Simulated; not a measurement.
Reactions of C2H7InO2S (`C[O][In]([SH])[O]C`).

Computed with an electronic-structure code on PBE0-D4/def2-TZVP structures; ΔE is electronic, products minus reactants. CCSD(T)/CBS adds triple-zeta CCSD(T) − MP2 to the extrapolated MP2 energy (def2 sets, frozen cores). Elements past krypton have def2 core potentials. For Ga, Ge, I, In, Sn, Zr outer-core shells are correlated without core-valence functions, which leaves a few kJ/mol of doubt a bond. Scalar relativity is left out up to krypton. Each species was taken in one conformer, which may not be the lowest.

```tsv
reaction	MP2/CBS(def2) (kcal/mol)	HF/CBS(def2) (kcal/mol)	CCSD(T)/CBS(def2) (kcal/mol)
`C[O][In]([SH])[O]C` + `[OH][SnH3]` → `C[O][InH][O]C` + `[OH][SnH2][SH]`	2.3	3.1	2.4
`C[O][In]([SH])[O]C` + `OC(F)Cl` → `C[O][In]([F])[SH]` + `COC(O)Cl`	-12.4	-13.3	-12.1
`C[O][In]([SH])[O]C` + `CCC` → `CCCC` + `C[O][In]([OH])[SH]`	-16.7	-13.1	-15.4
`C[O][In]([SH])[O]C` + `O[Si](O)(Cl)Cl` → `CO[Si](O)(Cl)Cl` + `C[O][In]([OH])[SH]`	-3.2	-3.1	-2.9
`C[O][In]([SH])[O]C` + `CC(C)[O][AlH2]` → `C[O][In]([SH])[O]C(C)C` + `C[O][AlH2]`	-3.3	-0.6	-3.0
`C[O][In]([SH])[O]C` + `[CH3][Zr]([OH])([I])[I]` → `C[O][In]([OH])[SH]` + `C[O][Zr]([CH3])([I])[I]`	-6.6	-5.9	-5.9
`C[O][In]([SH])[O]C` + `CCOCC` → `CCCOCC` + `C[O][In]([OH])[SH]`	-16.5	-12.9	-15.2
`C[O][In]([SH])[O]C` + `C[S][GeH]([NH2])[F]` → `C[O][In]([NH2])[SH]` + `C[O][GeH]([F])[S]C`	-3.9	-3.7	-3.6
`C[O][In]([SH])[O]C` + `[NH2][Ga]([SH])[SH]` → `C[O][In]([NH2])[SH]` + `C[O][Ga]([SH])[SH]`	-1.7	-1.3	-1.5
`C[O][In]([SH])[O]C` + `N[SiH](N)F` → `CN[SiH](N)F` + `C[O][In]([OH])[SH]`	-6.1	-4.2	-5.4
```

Largest T1 diagnostic: 0.017, for `C[O][InH][O]C`.

Wall times of runs on species here (6 to 19 atoms): PBE0-D4/def2-TZVP relaxation (26 runs), 5.5 s to 4.6 min each on 2 to 4 threads, plus one NVIDIA H100 GPU for 10 of the runs; PBE0-D4/def2-TZVP vibrational analysis (18 runs), 21 s to 6.7 min each on 2 to 4 threads, plus one NVIDIA H100 GPU for 2 of the runs. They ran on various AMD EPYC, Arm Neoverse and Intel Xeon processors (where recorded). Some hosts and some GPUs were shared, so the times are rough. The program was a development build.
